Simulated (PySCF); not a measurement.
# ECD: `O=CO[C@H]1[C@@H](O)[C@@H]1F`, C₄H₅FO₃

Geometry (Å), atoms numbered from 1 in this order:
```xyz
13

O     2.638   -0.033    1.131
C     2.308   -0.107   -0.012
O     1.065   -0.132   -0.482
C     0.011   -0.064    0.458
C    -1.233    0.681    0.032
O    -1.296    1.340   -1.175
C    -1.239   -0.823    0.100
F    -1.915   -1.435    1.105
H     2.996   -0.168   -0.870
H     0.344   -0.030    1.488
H    -1.778    1.223    0.794
H    -0.645    0.964   -1.780
H    -1.261   -1.414   -0.807
```

Method used: TDDFT BHandHLYP/def2-SVPD circular dichroism and optical rotation, one conformer, gas phase (PySCF 2.14.0). Geometry: GFN2-xTB.

The molecule is flexible and this is one conformer; a measurement averages over conformers. States above about 9.4 eV (minus the energy of the highest occupied orbital) lie near or above the ionisation threshold and depend on the basis.

**Question.** What are the CIP labels of the stereocentres?

**Answer.** C4 S, C5 R, C7 S.

**Question.** Which excitations and rotatory strengths does the calculation give?

**Answer.** Rotatory strengths R in 10⁻⁴⁰ esu² cm², velocity form and length form (origin at the centre of mass); f in length form.
```csv
state,E (eV),λ (nm),f,R (velocity),R (length),main
1,6.19,200,0.002,+1.2,+1.2,HOMO−2→LUMO 0.95
2,7.25,171,0.002,-0.3,+0.2,"HOMO→LUMO+1 0.58, HOMO→LUMO+2 0.31"
3,7.83,158,0.108,+27.7,+28.6,"HOMO−1→LUMO 0.42, HOMO−1→LUMO+2 0.12"
4,7.88,157,0.057,-3.9,-5.0,"HOMO→LUMO 0.30, HOMO−1→LUMO+2 0.18"
5,7.99,155,0.009,+1.3,+0.9,"HOMO→LUMO+2 0.31, HOMO−1→LUMO+1 0.17"
6,8.09,153,0.030,-3.0,-3.4,"HOMO→LUMO 0.56, HOMO−1→LUMO 0.33"
7,8.44,147,0.008,-12.6,-12.1,"HOMO−1→LUMO+1 0.47, HOMO−1→LUMO+2 0.32"
8,8.62,144,0.005,+13.8,+13.6,"HOMO→LUMO+4 0.51, HOMO→LUMO+3 0.30"
9,8.98,138,0.005,-4.5,-4.2,"HOMO−1→LUMO+3 0.39, HOMO→LUMO+3 0.17"
10,9.08,137,0.016,-10.9,-10.4,"HOMO−1→LUMO+3 0.23, HOMO−1→LUMO+4 0.19"
11,9.19,135,0.022,+1.7,+1.6,"HOMO−2→LUMO+1 0.52, HOMO−2→LUMO+3 0.17"
12,9.35,133,0.018,-16.3,-15.3,"HOMO−1→LUMO+4 0.51, HOMO−1→LUMO+3 0.26"
13,9.43,132,0.004,-2.0,-4.8,"HOMO→LUMO+5 0.36, HOMO→LUMO+6 0.29"
14,9.46,131,0.014,-15.4,-16.7,"HOMO−5→LUMO 0.32, HOMO−4→LUMO 0.26"
15,9.60,129,0.005,+5.1,+4.8,"HOMO→LUMO+8 0.59, HOMO→LUMO+6 0.11"
16,9.67,128,0.015,+20.9,+19.2,"HOMO−1→LUMO+5 0.42, HOMO−1→LUMO+8 0.10"
```

For state 2 the two forms differ in sign, so the sign of R isn't settled.

Among the states computed, the strongest CD band (largest |R|) is state 3. The largest dissymmetry factor in size, g = 4R/(D+G), with D and G the electric and magnetic dipole strengths, is +0.031 for state 8 (velocity form, f = 0.006), among bands with |R| over 0.5. The mirror image has the same energies and oscillator strengths and all R with the opposite sign.

Run time: the PySCF run behind this (13 atoms in its input) took 35 s (wall time) on one thread of AMD EPYC 9R45, with a peak memory of 0.86 GiB. The host was shared, so the time is rough.
